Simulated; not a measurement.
`C#[C][ZnH]` + NH₃ → `[NH2][ZnH]` + `C#C`  (ligand exchange at a Zn–C bond)

Computed with an electronic-structure code on PBE0-D4/def2-TZVP structures; ΔE is electronic, products minus reactants. CCSD(T)/CBS is the MP2 limit (def2-TZVPP, def2-QZVPP) plus CCSD(T) − MP2 in def2-TZVPP, frozen cores. This one scheme is used for every species. Functionals use def2-TZVPP. Scalar relativity is left out up to krypton.

Task: Is it downhill or uphill in electronic energy at CCSD(T)/CBS, and by how much? (Best estimate.)

Result: the program gave: Uphill: ΔE = +29.3 kJ/mol.

Task: What do these levels give: ωB97X-V, PBE0, CAM-B3LYP, MP2/def2-SVP, HF/def2-TZVPP, HF/def2-QZVPP? (An estimate is asked.)

Result: The calculation gave: ωB97X-V 32.8, PBE0 34.8, CAM-B3LYP 28.6, MP2/def2-SVP 44.2, HF/def2-TZVPP 41.5, HF/def2-QZVPP 38.7 kJ/mol.

Largest T1 diagnostic among the species: 0.016.

In def2-TZVPP, CCSD(T) changes the Hartree–Fock value by −4.8 kJ/mol (the triples alone add +0.7 kJ/mol) and MP2 by −6.4 kJ/mol. Leaving LDA and LC-ωPBE aside and taking each functional with its dispersion term where it has one, the values, not all of them listed here, spread over 8.8 kJ/mol, from BLYP-D4 to B97M-V. LDA lies −7.0 kJ/mol from PBE without D4.

Wall times of runs on species here (4 atoms): CCSD(T)/def2-SVP single point (2 runs), 0.25 to 0.51 s each; CCSD(T)/def2-QZVPP single point (2 runs), 10 s each. They ran on 2 threads of AMD EPYC 7R13 (where recorded). Some hosts were shared, so the times are rough. The program was a development build.
